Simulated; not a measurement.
All-electron atom: Fe IV in [Ar] 3d5.

All-electron calculation, Dirac Kohn-Sham, exchange-only B88, spin-unpolarised, spherical densities, finite nucleus; open shells fill j = l - 1/2 first; Fermi nuclear charge, rms radius 3.7377 fm. Program: a radial shooting solver on a logarithmic mesh with Libxc functionals.

Energy parts (hartree):
part                   energy
total             -1269.54027
kinetic            1288.24535
electron-nucleus  -3008.84068
Hartree             504.87313
exchange            -53.81806

Orbitals (lengths in bohr, moments of r in powers of bohr):
orbital,occ.,eigenvalue (hartree),<r^4>,small-component weight
1s1/2,2,-258.5848,0.00005430,8.75e-03
2s1/2,2,-31.47483,0.01236,1.60e-03
2p1/2,2,-27.33291,0.009181,1.59e-03
2p3/2,4,-26.87379,0.009589,1.57e-03
3s1/2,2,-4.76575,0.8965,3.54e-04
3p1/2,2,-3.55127,1.186,3.16e-04
3p3/2,4,-3.49301,1.236,3.11e-04
3d3/2,4,-1.54645,3.494,2.15e-04
3d5/2,1,-1.53993,3.543,2.14e-04

The highest occupied level is 3d5/2 at -41.904 eV. The electron density at the nucleus is 1.51e+04 e/bohr^3. The density falls to 0.001 e/bohr^3 at r = 2.76 bohr.

Run time: the calculation behind this needed 0.09 s (wall time) on one thread (processor not recorded).
